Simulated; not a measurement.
Results of a calculation; reference values are marked as such.
Problem. Isoelectronic series with 8 electrons, each ion in its NIST ground configuration. Code: a radial shooting solver on a logarithmic mesh with Libxc functionals. Model: scalar-relativistic Kohn-Sham, r2SCAN, spin-polarised, spherical densities, finite nucleus; open shells are filled with parallel spins first (spin-orbit coupling, left out, can overturn this in heavy ions); meta-GGA in the generalised Kohn-Sham scheme; Fermi nuclear charge, rms radius of each element as measured or else 0.836 A^(1/3) + 0.57 fm. Total energies (hartree) and mean radii <r> (bohr):

| ion | configuration | E (hartree) | 2p down | 2p up | 2s down |
|---|---|---|---|---|---|
| O | [He] 2s2 2p4 | -75.09032 | 1.354 | 1.213 | 1.166 |
| Cr16+ | [He] 2s2 2p4 | -886.08667 | 0.2454 | 0.2432 | 0.2803 |
| Ge24+ | [He] 2s2 2p4 | -1638.81479 | 0.1750 | 0.1740 | 0.2018 |
| Zr32+ | [He] 2s2 2p4 | -2632.47783 | 0.1356 | 0.1350 | 0.1568 |
| Cd40+ | [He] 2s2 2p4 | -3877.77965 | 0.1104 | 0.1099 | 0.1273 |
| Ba48+ | [He] 2s2 2p4 | -5388.9902 | 0.09270 | 0.09240 | 0.1064 |
| Gd56+ | [He] 2s2 2p4 | -7184.8003 | 0.07962 | 0.07940 | 0.09073 |
| Hf64+ | [He] 2s2 2p4 | -9289.7710 | 0.06951 | 0.06935 | 0.07839 |
| Hg72+ | [He] 2s2 2p4 | -11736.3457 | 0.06145 | 0.06132 | 0.06835 |
| Ra80+ | [He] 2s2 2p4 | -14567.5962 | 0.05484 | 0.05473 | 0.05993 |
| Cm88+ | [He] 2s2 2p4 | -17843.6987 | 0.04931 | 0.04922 | 0.05268 |
| Rf96+ | [He] 2s2 2p4 | -21648.0355 | 0.04460 | 0.04453 | 0.04629 |

Estimate the row of S8+ ([He] 2s2 2p4).

Solution. E (hartree) -366.54100; 2p down 0.4089; 2p up 0.4024; 2s down 0.4534.

Cost: 13 timed runs behind this needed 0.05 to 0.08 s of wall time each (median 0.05 s), on one thread (processor not recorded).
